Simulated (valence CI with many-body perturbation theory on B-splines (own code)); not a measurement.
Hyperfine factors and g values of Th XXVIII

Computed by relativistic CI+MBPT: three valence electrons over a frozen Dirac-Fock core [Kr] 4d10 4f14, a basis of 11 s, 11 p, 9 d, 7 f, 5 g, 2 h, 1 i functions for each j, with the one-electron correlation potential Σ1, the two-electron term Σ2, the three-electron term Σ3, Breit, model QED; selected CI, second order for the rest (own B-spline code, finite nucleus).

The last digits are not significant, and no measured levels were compared; by estimate large intervals hold to a few tenths of a per cent, small ones and those within an open d or f shell to about a per cent. The list stops below the first excitations out of the core.

A/g_I is the dipole constant over the nuclear g factor μ/I (μ in nuclear magnetons, uniformly magnetised nucleus), B/Q the quadrupole constant per barn. Both hold the static response of the core; the bare values leave it out. Large factors of s and p1/2 electrons are usually good to 5 to 10 %; those of open d and f shells near neutrality can be off by tens of per cent, and small factors of p3/2, d and f electrons come from cancelling terms and can be off by a factor of two or in sign, in half-filled shells by more. B is blank for J = 1/2, where it vanishes, and for nearly pure S terms. Energies count from the lowest level.

Levels are named by their leading jj configuration (3d3/2^4 stands for four electrons in 3d with j = 3/2), which in mixed levels can hold well under half, so a name can repeat and another be missing. Letters in brackets count levels of one name in rising energy.

| Level | E (cm⁻¹) | g | A/g_I (MHz) | A/g_I bare | B/Q (MHz/b) | B/Q bare |
| --- | --- | --- | --- | --- | --- | --- |
| (5s^2 5p1/2) J=1/2 | 0 | 0.663 | 361000 | 346000 |  |  |
| (5s^2 5p3/2) J=3/2 | 489830 | 1.332 | 27200 | 24900 | 60000 | 56700 |
| (5s 5p1/2^2) J=1/2 | 504460 | 2.177 | 1070000 | 1030000 |  |  |
| (5s 5p1/2 5p3/2) J=3/2 [a] | 932850 | 1.656 | 241000 | 230000 | 49200 | 46400 |
| (5s 5p1/2 5p3/2) J=5/2 | 972610 | 1.359 | 306000 | 292000 | 40300 | 38000 |
| (5s 5p1/2 5p3/2) J=3/2 [b] | 1025100 | 0.989 | 5.22 | -789 | 40000 | 37900 |
| (5s 5p1/2 5p3/2) J=1/2 | 1032800 | 1.243 | -405000 | -390000 |  |  |

Q: Take the isotope of mass number 229, with I = 5/2, μ = 0.46 μN and Q = 3.11 b. What is the hyperfine structure of (5s 5p1/2 5p3/2) J=3/2 [a]?

A: From the table A = 44400 MHz, B = 153000 MHz. Shifts from the centre of gravity in MHz: F = 1: -126000, F = 2: -160000, F = 3: -95200, F = 4: 205000.

The run behind this took 1.8 min of wall time on one thread of Intel Xeon Platinum 8375C (Ice Lake). The host was shared with other jobs, which can slow a run.
